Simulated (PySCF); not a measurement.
Input for PySCF:
```python
from pyscf import gto, scf, dft, solvent

mol = gto.Mole()
mol.atom = '''
    C     0.01083306    0.77896196    0.01718417
    N    -0.00980468   -0.70501536   -0.01555288
    H    -1.00520895    1.16711175    0.00210253
    H    -0.51586148   -1.07647662    0.79977181
    H    -0.47723789   -1.04020507   -0.86877347
    H     0.50617443    1.12581341    0.92137446
    H     0.54711375    1.16425966   -0.84721029
    H     0.94865455   -1.07916738   -0.00149988
'''
mol.basis = 'cc-pvdz'
mol.charge = 1
mol.verbose = 4
mol.build()

mf = dft.RKS(mol)
mf.xc = 'pbe0'
mf = mf.PCM()
mf.with_solvent.method = 'C-PCM'
mf.with_solvent.eps = 1.8819
mf.kernel()
mf.analyze()
```

**Question.** What does this run give for the HOMO-LUMO gap, nuclear repulsion energy, HOMO energy, total energy, number of basis functions?

**Answer.** 
The HOMO-LUMO gap is 12.42 eV. The nuclear repulsion energy is 48.0327 Eh and the HOMO energy is -14.52 eV. The total energy is -96.1564 Eh and the number of basis functions is 58.
